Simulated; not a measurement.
Consider the ligand exchange at a B–N bond: `BNC(C)=O` + `N[AsH2]` → `B[AsH]N` + `CC(N)=O`.

Gas-phase electronic energies from the program, PBE0-D4/def2-TZVP geometries. CCSD(T)/CBS adds triple-zeta CCSD(T) − MP2 to the extrapolated MP2 energy (def2 sets, frozen cores). DFT in def2-TZVPP. For As outer-core shells are correlated without core-valence functions, which leaves a few kJ/mol of doubt a bond. Scalar relativity is left out up to krypton. Each species was taken in one conformer, which may not be the lowest.

CCSD(T)/CBS gives +98.0 kJ/mol.

(1) Another level gave +92.8 kJ/mol. Which?
A. SCS-MP2/def2-TZVPP
B. r2SCAN/def2-TZVPP
C. MP2/def2-TZVPP
D. HF/def2-TZVPP

Largest T1 diagnostic among the species: 0.015.

## Answers

(1) B. r2SCAN 92.8, MP2/def2-TZVPP 100.5, SCS-MP2/def2-TZVPP 105.3, HF/def2-TZVPP 111.0 kJ/mol.

From PBE to PBE0 (25 % exact exchange), in def2-TZVPP and without D4, ΔE moves by +4.0 kJ/mol. In def2-TZVPP, CCSD(T) changes the Hartree–Fock value by −9.2 kJ/mol (the triples alone add −1.3 kJ/mol) and MP2 changes it by −10.5 kJ/mol.

CCSD(T)/CBS has its own doubt, a few kJ/mol and more with outer-core shells, so smaller differences from it don't rank the levels.

Wall times of runs on species here (6 to 11 atoms): PBE0-D4/def2-TZVPP single point (4 runs), 1.3 to 2.2 s each; PBE0-D4/def2-TZVP vibrational analysis (3 runs), 45 to 77 s each. They ran on 2 to 4 threads of various Arm Neoverse and Intel Xeon processors. The hosts were shared with other jobs. The program was a development build.
